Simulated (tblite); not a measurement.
BI₂, charge +1, singlet, geometry from GFN2-xTB (a state made from the parent by changing its charge); GFN1-xTB in tblite.

Here is a job for tblite.
```
$ tblite run mol.xyz --method gfn1 --charge 1 --spin 0 --grad --json tblite.json --no-restart

# file mol.xyz
3

I     -0.00000000    -0.00000000    -1.97677716
B      0.00000000     0.00000000     0.00000000
I      0.00000000     0.00000000     1.97677716
```

### Question
What does tblite print? Leave out banner, timings and long lists.

### Answer

```
xTB calculator
 | screened Coulomb repulsion
 | Coulomb electrostatics
 |  * isotropic Klopman-Ohno-Mataga-Nishimoto electrostatics
 |  * onsite third-order electrostatics
 | DFT-D3(BJ) dispersion correction

halogen bonding energy    0.0000000000000E+00 Eh
repulsion energy          8.0829134435845E-02 Eh
dispersion energy        -1.2433290098820E-03 Eh
number of electrons       1.6000000000000E+01 e
integral cutoff           2.3808421393427E+01 bohr

------------------------------------------------------------
  cycle        total energy    energy error   density error
------------------------------------------------------------
      1     -8.827694978481  -8.9072808E+00   3.2334071E-01
      2     -8.837590891700  -9.8959132E-03   2.7993345E-01
      3     -8.849400717993  -1.1809826E-02   1.3896877E-01
      4     -8.850692484814  -1.2917668E-03   1.1465690E-02
      5     -8.850790721610  -9.8236796E-05   7.8626810E-05
      6     -8.850790724690  -3.0798653E-09   1.0157795E-05
------------------------------------------------------------

electronic energy        -8.9303765301157E+00 Eh
total energy             -8.8507907246897E+00 Eh

Post processing:
 | Mayer-Wiberg bond orders

[Info] Tight-binding results written to 'tblite.txt'
[Info] JSON dump of results written to 'tblite.json'
```
